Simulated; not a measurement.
The plutonium ion Pu+, configuration [Rn] 5f6 7s1. Method: scalar-relativistic Kohn-Sham, BLYP, spin-unpolarised, spherical densities, finite nucleus; Fermi nuclear charge, rms radius 5.8948 fm; computed with a radial shooting solver on a logarithmic mesh with Libxc functionals.

Radial electron density D(r) = 4 pi r^2 rho(r):

r (bohr),D(r) (e/bohr)
0.0007404,16.69
0.001028,25.56
0.001427,38.26
0.001981,55.51
0.00275,77.24
0.003817,101.5
0.005299,123.4
0.007356,135.8
0.01021,133.6
0.01418,122.4
0.01968,123.3
0.02732,152.8
0.03792,184.4
0.05264,171.1
0.07307,147.1
0.1014,173.4
0.1408,160.8
0.1955,111.6
0.2714,130.0
0.3767,93.46
0.5229,46.32
0.726,38.67
1.008,22.18
1.399,12.47
1.942,6.145
2.696,1.892
3.742,0.5535
5.195,0.1504
7.212,0.01731
10.01,0.0005042

D(r) has 4 maxima, at r = 0.00823, 0.0411, 0.115, 0.282 bohr, and minima at 0.0166, 0.0725, 0.202 bohr, inside which lie 1.83, 10.82, 30.12 electrons.

Time and hardware: the run behind this needed 0.21 s on one thread (processor not recorded).
